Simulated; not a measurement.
An input meant for ZnSi₆⁻ (charge -1, doublet).

```yaml
crystal:
  periodic: [false, false, false]
  atoms:
    - {symbol: Zn, position_ang: [-2.729022, -1.885934, -1.040084]}
    - {symbol: Si, position_ang: [0.008374, -1.510597, -1.026078]}
    - {symbol: Si, position_ang: [2.252935, 1.486663, -0.088008]}
    - {symbol: Si, position_ang: [-1.208706, -0.125360, 0.961390]}
    - {symbol: Si, position_ang: [0.096883, 0.887547, -0.989357]}
    - {symbol: Si, position_ang: [1.299793, -0.546941, 0.764602]}
    - {symbol: Si, position_ang: [0.279733, 1.694622, 1.417545]}
basis:
  gaussian: {orbitals: def2-TZVPD}
total_charge: -1
magnetization: {spin_polarized: true, initial_magnetization: 1}
hamiltonian: {xc: {name: HF}}
correlation: {method: mp2, frozen_orbitals: {Zn: 0}}
scf: {omitted_lower_state_checks: [starts]}
```

```sh
$ dft run in.yaml --threads 4 --pin off --events-out ev --progress --plain --max-ram 4787MiB
```

Shortened log:

```
Functional definition: HF
  name "HF"
  cite "Fock, Z. Phys. 61, 126 (1930) doi:10.1007/BF01340294"
  parent pbe
  exchange = exact_x
  correlation = 0
these checks for a lower state are left out or cut short: starts
Error: "frozen_orbitals" has no count for Si
```

In this input frozen orbitals are typed for one element alone, and the program wants a count for each (the count typed has to fit that element's core, too). The program refused the input.

Timing: the run behind this (7 atoms in its input) lasted 0.05 s of wall time on 4 threads of Arm Neoverse V1. The host was shared, so the time is rough. The program was a development build.
